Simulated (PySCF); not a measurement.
BiF₂ (SMILES [F][Bi+][F]), charge +1, singlet, at a GFN2-xTB geometry (such geometries of metal compounds can be far from the true shape) (core potentials on Bi); SVWN5/def2-SVP in PySCF.

Starting point, a job that works:

Here is a job for PySCF.
```python
from pyscf import gto, scf, dft

mol = gto.M(
    atom='''
Bi    0.214011    0.095505    0.087378
F    -1.103766    0.603394   -1.257362
F    -0.869888   -1.484165    0.451543
''',
    basis='def2-svp',
    ecp={'Bi': 'def2-svp'},
    charge=1,
    spin=0,
    verbose=4,
)

mf = dft.RKS(mol)
mf.xc = 'lda,vwn'
mf.kernel()
```

It converges to -412.33613 Eh.

Edit:
```diff
     basis='def2-svp',
-    ecp={'Bi': 'def2-svp'},
     charge=1,
```

### Question
What does the program do after this edit?

### Answer
The core potential that belongs to the basis was left out. The run doesn't converge: `SCF not converged.`.

Edit:
```diff
 mf.xc = 'lda,vwn'
+mf.max_cycle = 3
 mf.kernel()
```

### Question
Predict the outcome of the edited job.

### Answer
max_cycle is too small for the SCF. The run doesn't converge: `SCF not converged.`.

Edit:
```diff
     atom='''
-Bi    0.214011    0.095505    0.087378
-F    -1.103766    0.603394   -1.257362
-F    -0.869888   -1.484165    0.451543
+Bi    0.21401065    0.09550529    0.08737795
+Bi    0.21401065    0.09550529    0.08737795
+F    -1.10376564    0.60339354   -1.25736162
+F    -0.86988811   -1.48416454    0.45154277
 ''',
```

### Question
Predict the outcome of the edited job.

### Answer
The line of atom 1 was pasted twice. The program stops before any SCF cycle: `RuntimeError: Electron number 63 and spin 0 are not consistent`.
